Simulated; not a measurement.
All-electron atom: Nd IV in [Xe] 4f1 6s2 (not the ground configuration).

Method: scalar-relativistic Kohn-Sham, PBEsol, spin-polarised, spherical densities, finite nucleus; open shells are filled with parallel spins first (spin-orbit coupling, left out, can overturn this in heavy ions); Fermi nuclear charge, rms radius 4.9123 fm; computed with a radial shooting solver on a logarithmic mesh with Libxc functionals.

Energy parts (hartree):
total: -9617.2456
kinetic: 10234.7187
electron-nucleus: -23251.1364
Hartree: 3615.5453
exchange-correlation: -216.3732

Orbitals (lengths in bohr, moments of r in powers of bohr):
orbital  occ.  eigenvalue (hartree)      <r^4>
1s up       1             -1596.095  1.528e-06
1s down     1             -1596.095  1.528e-06
2s up       1             -259.9096  0.0002492
2s down     1             -259.9093  0.0002492
2p up       3             -232.5988  0.0001835
2p down     3             -232.5986  0.0001835
3s up       1             -58.11281   0.009952
3s down     1             -58.09879   0.009945
3p up       3             -49.49936    0.01039
3p down     3             -49.48543    0.01039
3d up       5             -37.52922   0.008502
3d down     5             -37.51838   0.008491
4s up       1             -13.19527     0.2435
4s down     1             -13.16037     0.2436
4p up       3             -10.34751     0.3146
4p down     3             -10.31278     0.3148
4d up       5              -6.29076     0.4889
4d down     5              -6.25645     0.4901
5s up       1              -2.98618      6.250
5s down     1              -2.96929      6.316
5p up       3              -2.20070      10.29
5p down     3              -2.18803      10.42
4f up       1              -1.91558      1.686
4f down     0              -1.88383      1.730
5d up       0              -1.18177      31.86
5d down     0              -1.17542      32.38
6s up       1              -0.95151      140.2
6s down     1              -0.94894      141.4
6p up       0              -0.74418      245.6
6p down     0              -0.74230      247.7
5f up       0              -0.45086      385.1
5f down     0              -0.44981      390.1

The highest occupied level is 6s down at -25.822 eV. The configuration is held as typed, so some empty levels lie below it. Spin moment in Bohr magnetons: 1. Summed over all electrons, <r^2> = 51.75 bohr^2, which gives a Langevin (diamagnetic) susceptibility term of -41 x 10^-6 cm^3/mol. The density falls to 0.001 e/bohr^3 at r = 4.41 bohr.

Timing: the calculation behind this needed 0.29 s of wall time on one thread (processor not recorded).
